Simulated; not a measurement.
`FC[N]1[CH2][AlH]1` + H₂ → `C[N]1[CH2][AlH]1` + H–F  (hydrogenolysis of a C–F bond)

Calculated with an electronic-structure code (gas phase, PBE0-D4/def2-TZVP geometries, no zero-point term in ΔE). CCSD(T)/CBS adds triple-zeta CCSD(T) − MP2 to the extrapolated MP2 energy (def2 sets, frozen cores). This one scheme is used for every species. Functionals use def2-TZVPP. B3LYP here is the variant with VWN-RPA as its local correlation; programs differ in this. One conformer a species, not always the lowest.

`FC[N]1[CH2][AlH]1`:

Cartesian coordinates in Å:
```
F -0.865 1.986 -0.463
C 0.337 1.349 -0.116
N 0.240 -0.034 -0.216
C -0.548 -0.857 0.775
Al 0.202 -1.671 -0.786
H 1.098 1.728 -0.804
H 0.551 1.674 0.910
H -0.096 -0.923 1.768
H -1.606 -0.594 0.838
H 0.689 -2.658 -1.905
```

H₂:

```xyz
2

H     0.258    0.244    0.114
H    -0.258   -0.244   -0.114
```

`C[N]1[CH2][AlH]1`:

Z-matrix (Å, degrees):
```
C
N 1 1.423
H 1 1.093 2 110.4
H 1 1.100 2 111.7 3 120.1
H 1 1.100 2 111.7 3 -120.1
C 2 1.502 1 120.5 3 -180.0
Al 2 1.723 1 167.0 3 0.1
H 6 1.096 2 114.6 1 -64.5
H 6 1.096 2 114.6 1 64.5
H 7 1.572 2 145.6 1 -0.1
```

H–F:

Z-matrix (Å, degrees):
```
F
H 1 0.920
```

| level | ΔE (kJ/mol) | difference from CCSD(T)/CBS |
| --- | --- | --- |
| PBE-D4 | -61.0 | 12.0 |
| r2SCAN-D4 | -58.0 | 15.0 |
| PBE0-D4 | -67.0 | 6.0 |
| B3LYP-D4 | -60.1 | 12.9 |
| ωB97X-V | -57.9 | 15.1 |
| ωB97M-V | -61.2 | 11.8 |
| B2PLYP | -65.5 | 7.5 |
| PBE | -62.0 | 11.0 |
| r2SCAN | -58.2 | 14.8 |
| PBE0 | -67.8 | 5.2 |
| B3LYP | -61.6 | 11.4 |
| HF/def2-TZVPP | -64.9 | 8.1 |
| MP2/def2-TZVPP | -75.0 | -2.0 |
| SCS-MP2/def2-TZVPP | -70.9 | 2.1 |
| CCSD/def2-TZVPP | -72.0 | 1.0 |
| CCSD(T)/def2-TZVPP | -70.2 | 2.8 |
| HF/def2-QZVPP | -65.2 | 7.8 |
| MP2/def2-QZVPP | -76.6 | -3.6 |
| SCS-MP2/def2-QZVPP | -72.8 | 0.2 |
| HF/CBS(def2) | -65.2 | 7.8 |
| MP2/CBS(def2) | -77.7 | -4.7 |
| CCSD/CBS(def2) | -74.8 | -1.8 |
| CCSD(T)/CBS | -73.0 | 0 |

Largest T1 diagnostic among the species: 0.015.

From PBE to PBE0 (25 % exact exchange), in def2-TZVPP and without D4, ΔE moves by −5.8 kJ/mol. In def2-TZVPP, CCSD(T) changes the Hartree–Fock value by −5.4 kJ/mol (the triples alone add +1.8 kJ/mol) and MP2 changes it by −10.1 kJ/mol.

CCSD(T)/CBS has its own doubt, a few kJ/mol and more with outer-core shells, so smaller differences from it don't rank the levels.

Wall times of runs on species here (2 to 10 atoms): B97M-V/def2-TZVPP single point (3 runs), 0.15 to 12 s each on 2 threads; PBE-D4/def2-TZVPP single point (4 runs), 0.1 to 2.9 s each on 2 to 4 threads; PBE0-D4/def2-TZVP vibrational analysis (3 runs), 0.15 s to 2.3 min each on 2 threads; wB97X-V/def2-TZVPP single point (4 runs), 0.15 to 9 s each on 2 to 4 threads; PBE0-D4/def2-TZVP relaxation (4 runs), 0.15 to 29 s each on 2 to 4 threads; CCSD(T)/def2-TZVPP single point (4 runs), 0.1 to 84 s each on 2 to 4 threads. The processor was Arm Neoverse V2 (where recorded). Some hosts were shared with other jobs. The program was a development build.
